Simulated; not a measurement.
Reaction (atomization): `C[CH2][In]([F])[SH]` → 2 C• + F• + 6 H• + In• + S•

Isolated molecules relaxed with PBE0-D4/def2-TZVP; ΔE leaves out vibrations. CBS: MP2 limit from def2 TZ/QZ plus the TZ coupled-cluster correction, frozen cores. This one scheme is used for every species, atoms too. DFT in def2-TZVPP. B3LYP here is the variant with VWN-RPA as its local correlation; programs differ in this. Open shells (•) are unrestricted, without spin–orbit coupling. Spin–orbit coupling would lower the free atoms: a little for C, F, S; strongly for In. Elements past krypton have def2 core potentials. Bonds to In are less sure, by a few kJ/mol each and by 10 to 20 or more in all where they break to atoms, as the def2 sets lack core-valence functions. One conformer a species, not always the lowest.

`C[CH2][In]([F])[SH]`:

Z-matrix (Å, degrees):
```
C
C 1 1.520
H 1 1.093 2 112.1
H 1 1.094 2 110.8 3 -119.6
H 1 1.093 2 112.1 3 120.8
In 2 2.146 1 114.7 3 -60.4
H 2 1.093 1 111.8 3 59.9
H 2 1.093 1 111.8 3 179.4
S 6 2.375 2 134.0 1 -0.1
F 6 1.960 2 117.7 1 179.8
H 9 1.344 6 93.1 2 -0.0
```

```
         level  ΔE (eV)  difference from CCSD(T)/CBS
        PBE-D4    39.87                         0.44
       BLYP-D4    38.89                        -0.54
     r2SCAN-D4    39.38                        -0.05
      B3LYP-D4    38.99                        -0.44
        B2PLYP    38.69                        -0.74
      PBE-QIDH    39.03                        -0.40
        revPBE    38.26                        -1.17
          BLYP    38.41                        -1.02
        r2SCAN    39.32                        -0.11
          PBE0    39.04                        -0.39
     CAM-B3LYP    39.04                        -0.39
   HF/def2-SVP    28.73                       -10.70
  MP2/def2-SVP    37.55                        -1.88
 CCSD/def2-SVP    36.70                        -2.73
 MP2/CBS(def2)    39.94                         0.51
CCSD/CBS(def2)    38.82                        -0.61
   CCSD(T)/CBS    39.43                            0
```

Largest T1 diagnostic among the species: 0.015.

Leaving LDA and LC-ωPBE aside and taking each functional with its dispersion term where it has one, the values, not all of them listed here, spread over 1.89 eV, from BHLYP-D4 to PBE-D4. LDA lies +5.16 eV from PBE without D4, its usual overbinding. The D4 term adds +0.36 eV with B3LYP and +0.19 eV with PBE0; it sums over pairs of atoms, weighted by their polarisabilities, and B3LYP, whose exchange is more repulsive, gets the larger term. From r2SCAN to r2SCAN0 (25 % exact exchange), in def2-TZVPP and without D4, ΔE moves by −0.61 eV: exact exchange takes away binding that semilocal exchange gives to molecules.

For atomizations the MP2-based limit and the directly extrapolated one differ by several kJ/mol either way, and by 10 to 25 for some Ge, Se and Sn compounds, so smaller differences from it don't rank the levels.

Wall times of runs on species here (11 atoms): BLYP-D4/def2-TZVPP single point, 4.5 s; PBE0-D4/def2-TZVPP single point, 7 s; r2SCAN-D4/def2-TZVPP single point, 10 s; B3LYP-D4/def2-TZVPP single point, 11 s; PBE0-D4/def2-TZVP relaxation, 4.1 min; CCSD(T)/def2-TZVPP single point, 9.9 min. They ran on 4 threads (processor not recorded). The program was a development build.
